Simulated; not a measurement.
`F[SiH](Cl)C(F)(F)F` + `BCS` → `BCS[SiH](F)Cl` + `FC(F)F` at 700 K and 1 bar (ligand exchange at the Si–C bond).

Isolated molecules relaxed with PBE0-D4/def2-TZVP; ΔE leaves out vibrations. CCSD(T)/CBS adds triple-zeta CCSD(T) − MP2 to the extrapolated MP2 energy (def2 sets, frozen cores). This one scheme is used for every species. One conformer a species, not always the lowest. Close contacts that the SMILES don't draw, and that count in the energies: S···B 2.11 Å in `BCS[SiH](F)Cl`.

```csv
species,CCSD(T)/CBS energy (Eh),H − E (kJ/mol),S (J/(mol·K))
`F[SiH](Cl)C(F)(F)F`,-1186.79275,152.1,491.8
`BCS`,-463.59975,203.5,385.6
`BCS[SiH](F)Cl`,-1312.41493,259.8,507.9
`FC(F)F`,-338.02896,105.5,315.2
```

H − E and S are ideal-gas, rigid-rotor, harmonic terms from PBE0-D4/def2-TZVP, for one conformer and one mirror image of each species. 1 Eh = 2625.50 kJ/mol, R = 8.31446 J/(mol·K).

By hand: ΔE, ΔH, ΔS and ΔG.

ΔE = (-1312.41493) + (-338.02896) − (-1186.79275) − (-463.59975) = -0.05139 Eh = -134.9 kJ/mol. Δ(H − E) = 259.8 + 105.5 − 152.1 − 203.5 = 9.7, so ΔH = -125.2 kJ/mol. ΔS = 507.9 + 315.2 − 491.8 − 385.6 = -54.3 J/(mol·K). ΔG = -125.2 − 700 × (-54.3)/1000 = -87.2 kJ/mol.

By hand: the equilibrium constant, and the temperature at which ΔG would vanish if ΔH and ΔS stayed fixed.

log₁₀ K = −ΔG/(RT ln 10) = 6.5. ΔG = 0 at ΔH/ΔS = 2306 K.

ΔH outweighs TΔS. A doubt of 5 kJ/mol in ΔE shifts log₁₀ K by 0.4 here. Other conformers and mirror images would add mixing entropy, several J/(mol·K) or more a flexible species. Modes under 60 cm⁻¹, often nearly free rotors, make the harmonic entropy too high. These are equilibria of isolated gas molecules and say nothing of rates. Largest T1 diagnostic: 0.012 (customary marks: 0.02 for closed shells, 0.045 for open ones).

Wall times of runs on species here (5 to 11 atoms): PBE0-D4/def2-TZVP relaxation (4 runs), 3.8 to 80 s each; PBE0-D4/def2-TZVP vibrational analysis (4 runs), 11 s to 4.2 min each. They ran on 2 to 4 threads of Arm Neoverse V1 or Arm Neoverse V2 (where recorded). Some hosts were shared, and the program was a development build.
